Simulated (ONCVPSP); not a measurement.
**Pseudopotential generation for H (Z = 1): ONCV, revPBE, scalar-relativistic.**

- Element: H
- Generator: ONCVPSP 4.0.1
- Type: optimised norm-conserving Vanderbilt (ONCV)
- Functional: revPBE
- Relativity: scalar-relativistic
- Frozen core: none
- Valence charge: 1
- Reference configuration: 1s1
- Partial waves: 1s: rc 1.35 bohr, ncon 3, nbas 8, qcut 5.3 1/bohr, 2 projectors, debl 3 Ha; p scattering state at 0.09 Ha: rc 1.15 bohr, ncon 4, nbas 8, qcut 8.6 1/bohr, 1 projector
- Local potential: polynomial inside 1.05 bohr (lpopt 3, dvloc0 2 Ha)
- Core correction: none

Q: Estimate the cutoffs (Ha) at which the residual kinetic energy of the hardest occupied pseudo-wave falls to 1 and 0.1 mHa per electron.

A: 10 Ha and 15 Ha.

Q: Does the potential have ghost states?

A: No bound ghost flagged; no localised positive-energy state flagged.

Time and hardware: the ONCVPSP run behind this needed 1.3 s of wall time on one thread (processor not recorded).
